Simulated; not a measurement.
Reactions of C₂H₈AlFSi (`[CH3][AlH][CH2][SiH2]F`).

Gas-phase electronic energies from the program, PBE0-D4/def2-TZVP geometries. CCSD(T)/CBS is the MP2 limit (def2-TZVPP, def2-QZVPP) plus CCSD(T) − MP2 in def2-TZVPP, frozen cores. This one scheme is used for every species. Functionals use def2-TZVPP. B3LYP here is the variant with VWN-RPA as its local correlation; programs differ in this. Each species was taken in one conformer, which may not be the lowest.

```json
{"reaction": "`[CH3][AlH][CH2][SiH2]F` + `CN[SiH](O)O` → `CN([SiH2]F)[SiH](O)O` + `[CH3][AlH][CH3]`", "B3LYP-D4 (eV)": "-0.55", "HF/CBS(def2) (eV)": "-0.50", "PBE-D4 (eV)": "-0.48", "CCSD/CBS(def2) (eV)": "-0.51"}
{"reaction": "`[CH3][AlH][CH2][SiH2]F` + `NC[SiH3]` → `F[SiH2]NC[SiH3]` + `[CH3][AlH][CH3]`", "B3LYP-D4 (eV)": "-0.51", "HF/CBS(def2) (eV)": "-0.48", "PBE-D4 (eV)": "-0.43", "CCSD/CBS(def2) (eV)": "-0.46"}
{"reaction": "`[CH3][AlH][CH2][SiH2]F` + `B[SiH2]O` → `B[SiH2]O[SiH2]F` + `[CH3][AlH][CH3]`", "B3LYP-D4 (eV)": "-1.17", "HF/CBS(def2) (eV)": "-1.37", "PBE-D4 (eV)": "-0.98", "CCSD/CBS(def2) (eV)": "-1.16"}
{"reaction": "`[CH3][AlH][CH2][SiH2]F` + `[AlH2][Cl]` → `F[SiH2][AlH][Cl]` + `[CH3][AlH][CH3]`", "B3LYP-D4 (eV)": "0.30", "HF/CBS(def2) (eV)": "0.37", "PBE-D4 (eV)": "0.21", "CCSD/CBS(def2) (eV)": "0.36"}
```

Q: Give the CCSD(T)/CBS values in the same order. (Best estimate.)

A: Computed: -0.52, -0.46, -1.12, 0.36 eV.

Largest T1 diagnostic: 0.012, for `B[SiH2]O[SiH2]F`.

Wall times of runs on species here (4 to 15 atoms): PBE-D4/def2-TZVPP single point (10 runs), 0.5 to 9.5 s each on 2 to 4 threads, plus one NVIDIA H100 GPU for one of the runs; PBE0-D4/def2-TZVP vibrational analysis (5 runs), 2.9 to 90 s each on 2 to 4 threads. They ran on various AMD EPYC, Arm Neoverse and Intel Xeon processors (where recorded). Some hosts and some GPUs were shared, so the times are rough. The program was a development build.
